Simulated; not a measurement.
Results of a calculation; reference values are marked as such.
All-electron atom: the thorium ion Th3+ in [Hg] 5f2 6p5 (not the ground configuration).

Code: a radial shooting solver on a logarithmic mesh with Libxc functionals. Model: Dirac Kohn-Sham, SOGGA, spin-unpolarised, spherical densities, finite nucleus; open shells fill j = l - 1/2 first; Fermi nuclear charge, rms radius 5.7848 fm.

Energy parts (hartree):
| part | energy |
|---|---|
| total | -26512.8392 |
| kinetic | 32057.2057 |
| electron-nucleus | -67994.2452 |
| Hartree | 9875.8836 |
| exchange-correlation | -451.6834 |

Orbitals (lengths in bohr, moments of r in powers of bohr; <r^-3> diverges for s and p1/2; r(90%) holds 90 % of the orbital's charge):
orbital  occ.  eigenvalue (hartree)      <r>  <r^-3>   <1/r>  r(90%)
1s1/2       2             -4029.387  0.01411       -   117.8  0.0261
2s1/2       2             -746.9296  0.05849       -   29.65  0.0924
2p1/2       2             -720.4814  0.04747       -   29.63  0.0801
2p3/2       4             -594.3973  0.05742   32610   22.21  0.0933
3s1/2       2             -187.5723   0.1522       -   10.81   0.225
3p1/2       2             -175.3953   0.1431       -   10.73   0.216
3p3/2       4             -146.5204   0.1610    8010   8.774   0.241
3d3/2       4             -126.8036   0.1390    1422   8.678   0.216
3d5/2       6             -120.8744   0.1443    1108   8.274   0.223
4s1/2       2             -47.55286   0.3317       -   4.631   0.475
4p1/2       2             -42.07603   0.3304       -   4.524   0.479
4p3/2       4             -34.63226   0.3665    2085   3.849   0.530
4d3/2       4             -25.78802   0.3644   345.1   3.667   0.540
4d5/2       6             -24.41057   0.3753   261.9   3.525   0.556
4f5/2       6             -12.80406   0.3677   63.47   3.248   0.572
4f7/2       8             -12.45298   0.3732   59.56   3.194   0.580
5s1/2       2             -10.90653   0.6989       -   2.034   0.988
5p1/2       2              -8.81772   0.7297       -   1.922    1.04
5p3/2       4              -7.11516   0.8098   474.3   1.674    1.15
5d3/2       4              -4.05521   0.9194   63.28   1.444    1.34
5d5/2       6              -3.80725   0.9488   47.32   1.392    1.39
5f5/2       2              -0.79881    1.611   4.234  0.8251    2.61
5f7/2       0              -0.77688    1.650   3.865  0.8050    2.68
6s1/2       2              -2.34372    1.556       -  0.8508    2.21
6p1/2       2              -1.75366    1.735       -  0.7540    2.48
6p3/2       3              -1.47474    1.945   76.14  0.6599    2.78
6d3/2       0              -0.78893    2.642   6.667  0.4783    3.86
6d5/2       0              -0.76292    2.723   5.000  0.4631    3.98
7s1/2       0              -0.75664    3.436       -  0.3724    4.82

The highest occupied level is 5f5/2 at -21.737 eV. The density falls to 0.001 e/bohr^3 at r = 3.70 bohr.

The run behind this needed 0.27 s on one thread (processor not recorded).
